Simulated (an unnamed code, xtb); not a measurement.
PBE against B3LYP (VWN5) for trigermane (SMILES [GeH3][GeH2][GeH3]), multiplicity 1. Each level is taken at its own relaxed geometries (xtb for GFN2-xTB; the unnamed code for the rest; where no basis is named, def2-TZVP; DFT functionals carry a dispersion term only where D3 is named).

The structure compared is the lowest at B3LYP (VWN5) among those that both levels reach and that pass the checks made (modes over 15 cm⁻¹, clear bonding, no singlet with degenerate open orbitals and, where defined, T1 under 0.022 for singlets or 0.03 for open shells and <S²> within 0.1 of the pure value). Its geometry at PBE:

```xyz
11

Ge     1.9152     0.7450    -0.0181
Ge     0.1833    -0.9700    -0.1162
Ge    -2.0520    -0.0190     0.1053
H      3.3231     0.1195    -0.1701
H      1.7088     1.7756    -1.1541
H      1.8506     1.4915     1.3362
H      0.4174    -2.0032     1.0172
H      0.2868    -1.7317    -1.4638
H     -2.3174     0.9886    -1.0391
H     -2.1822     0.7289     1.4541
H     -3.1336    -1.1251     0.0486
```
Charge 0, spin multiplicity 1.

| quantity | GFN2-xTB | PBE | B3LYP (VWN5) |
|---|---|---|---|
| mean Ge–Ge bond (Å) | 2.381 | 2.439 | ? |
| mean Ge–H bond (Å) | 1.503 | 1.549 | ? |
| highest mode (cm⁻¹) | 2030 | 2092 | ? |
| harmonic zero-point energy (kcal/mol) | 36.21 | 37.69 | ? |

Estimate the withheld B3LYP (VWN5) values from the levels shown.


- mean Ge–Ge bond (Å), B3LYP (VWN5): 2.447
- mean Ge–H bond (Å), B3LYP (VWN5): 1.541
- highest mode (cm⁻¹), B3LYP (VWN5): 2132
- harmonic zero-point energy (kcal/mol), B3LYP (VWN5): 38.74

PBE − B3LYP (VWN5): mean Ge–Ge bond (Å) -0.007; mean Ge–H bond (Å) +0.007; highest mode (cm⁻¹) -40; harmonic zero-point energy (kcal/mol) -1.05.

The ab initio and DFT runs are restricted. Only some starts were tried; other isomers or loose complexes may lie lower. Modes are matched by rank, not by symmetry. 

B3LYP (VWN5) is itself an approximate functional, so these are differences between two approximations. Differences are taken before rounding.
Bonds are judged by distance (1.2 times the sum of covalent radii, 1.32 for bridging hydrogen, 1.5 where pieces are held stiffly; atoms across a flat four-ring of two O, N, S or halogen bridges, and doubly bridged s-block atoms, are not joined).
